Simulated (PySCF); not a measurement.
Two species compared at the same levels of theory.

First species: C4H5ClSi.
SMILES: `ClC1=CC=C[SiH2]1`

Second species: 2,2,2-trifluoroethanol, C2H3F3O.
InChI=1S/C2H3F3O/c3-2(4,5)1-6/h6H,1H2

Levels: CAM-B3LYP/def2-SVPD for dipole moment, HOMO energy, LUMO energy, HOMO–LUMO gap, static isotropic polarisability and electronic spatial extent ⟨r²⟩ about the centre of nuclear charge; TDDFT CAM-B3LYP/def2-SVPD for lowest singlet excitation; TDA CAM-B3LYP/def2-SVPD for lowest triplet excitation (Tamm–Dancoff); GFN2-xTB for rotational constant A and rotational constant C. Geometries: GFN2-xTB. All species are isolated and taken at one optimised geometry, non-relativistic unless stated; the electronic structure was computed with PySCF and density fitting.

Dipoles, sizes and rotational constants follow the conformer. The torsions of the flexible species, by atom-mapped SMILES:
- `[OH:1][CH2:2][C:3]([F:4])([F:5])[F:6]`: O1–C2–C3–F4 57°, H–O1–C2–C3 -59°

```json
{"property": "dipole moment", "column X": "1.77 D", "column Y": "1.73 D"}
{"property": "HOMO energy", "column X": "-7.85 eV", "column Y": "-10.53 eV"}
{"property": "LUMO energy", "column X": "-0.67 eV", "column Y": "0.94 eV"}
{"property": "HOMO–LUMO gap", "column X": "7.18 eV", "column Y": "11.47 eV"}
{"property": "lowest singlet excitation", "column X": "4.11 eV", "column Y": "7.70 eV"}
{"property": "lowest triplet excitation (Tamm–Dancoff)", "column X": "2.44 eV", "column Y": "7.31 eV"}
{"property": "static isotropic polarisability", "column X": "83.5 au", "column Y": "33.8 au"}
{"property": "electronic spatial extent ⟨r²⟩ about the centre of nuclear charge", "column X": "880 bohr²", "column Y": "493 bohr²"}
{"property": "rotational constant A", "column X": "4.694 GHz", "column Y": "5.357 GHz"}
{"property": "rotational constant C", "column X": "1.282 GHz", "column Y": "2.780 GHz"}
```

**Question.** Which column belongs to which species?

**Answer.** Column X is the first species and column Y the second. The first has 11 atoms and 60 electrons, the second 9 and 50.

**Question.** How does each property change from the first species to the second?

**Answer.** dipole moment -0.04 D; HOMO energy -2.68 eV; LUMO energy +1.61 eV; HOMO–LUMO gap +4.29 eV; lowest singlet excitation +3.59 eV; lowest triplet excitation (Tamm–Dancoff) +4.87 eV; static isotropic polarisability -49.7 au; electronic spatial extent ⟨r²⟩ about the centre of nuclear charge -387 bohr²; rotational constant A +0.663 GHz; rotational constant C +1.498 GHz.

On the first: The principal polarisabilities are 58.2, 90.0 and 102.4 au; their mean is the isotropic value. The polarisability is 12.38 Å³ as a volume (1 au = 0.148185 Å³), or 1.39 au for each of the 60 electrons.

On the second: S1 lies 3.77 eV below the HOMO–LUMO gap; its leading configuration is HOMO→LUMO, weight 0.89. The principal polarisabilities are 32.2, 33.3 and 35.9 au; their mean is the isotropic value.

Of two timed runs behind this (TDDFT CAM-B3LYP/def2-SVPD; inputs of 9 to 11 atoms), the shorter needed 10 s of wall time and the longer 69 s, on one thread of Intel Xeon at 2.5 GHz (where recorded). Some hosts were shared with other jobs, which can slow a run.
